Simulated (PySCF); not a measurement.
Choosing a molecule for a target property.

All species are isolated and taken at one optimised geometry, non-relativistic unless stated. Electronic properties by PySCF.

Dipoles, sizes and rotational constants follow the conformer. The torsions of the flexible species, by atom-mapped SMILES:
- `[CH:1]#[C:2][C:3]#[C:4][SiH2:5][N:6]([CH3:7])[CH:8]=[O:9]`: C4–Si5–N6–C7 0°, Si5–N6–C8–O9 0°
- `[SiH3:1][S:2][C@H:3]1[CH2:4][C:5]12[CH2:6][CH2:7]2`: Si1–S2–C3–C4 -159°
- `[CH2:1]=[CH:2][Si:3]1([S:4][CH3:5])[CH2:6][CH2:7]1`: C1–C2–Si3–S4 -1°, C2–Si3–S4–C5 168°

Question: Wanted: lowest triplet excitation (Tamm–Dancoff) above 4 eV (TDA wB97X-D/def2-SVPD) and static isotropic polarisability below 105 au (wB97X-D/def2-SVPD), at GFN2-xTB geometries. Which candidate meets both?
A. `C(=C1\[SiH2]OC=C1)/Cl`
B. `C#CC#C[SiH2]N(C)C=O`
C. `[SiH3]S[C@H]1CC12CC2`
D. `C=C[Si]1(SC)CC1`

Answer: C. Computed values:
| species | lowest triplet excitation (Tamm–Dancoff) | static isotropic polarisability |
| --- | --- | --- |
| C(=C1\[SiH2]OC=C1)/Cl | 2.88 eV | 90.9 au |
| C#CC#C[SiH2]N(C)C=O | 3.76 eV | 111.7 au |
| C=C[Si]1(SC)CC1 | 4.15 eV | 107.2 au |
| [SiH3]S[C@H]1CC12CC2 | 5.40 eV | 102.2 au |

Question: Wanted: HOMO energy between -9.2 eV and -8.3 eV (wB97X-D/def2-SVPD) and HOMO–LUMO gap below 10 eV (wB97X-D/def2-SVPD), at GFN2-xTB geometries. Which candidate meets both?
A. `C#CC#C[SiH2]N(C)C=O`
B. `Cl/C=C1\C=CO[SiH2]1`
C. `C=C[Si]1(SC)CC1`
D. `N#C/C=C1\CC=C[SiH2]O1`
E. `[SiH3]S[C@H]1CC12CC2`

Answer: D. Computed values:
| species | HOMO energy | HOMO–LUMO gap |
| --- | --- | --- |
| C#CC#C[SiH2]N(C)C=O | -9.46 eV | 9.81 eV |
| N#C/C=C1\CC=C[SiH2]O1 | -8.90 eV | 9.56 eV |
| [SiH3]S[C@H]1CC12CC2 | -8.51 eV | 10.32 eV |
| Cl/C=C1\C=CO[SiH2]1 | -8.09 eV | 8.58 eV |
| C=C[Si]1(SC)CC1 | -7.96 eV | 9.10 eV |

Timing: 5 timed runs behind this (TDDFT wB97X-D/def2-SVPD; inputs of 12 to 17 atoms) needed 59 s to 2.3 min of wall time each (median 1.9 min), on one thread of various AMD EPYC, Arm Neoverse and Intel Xeon processors. The hosts were shared with other jobs.
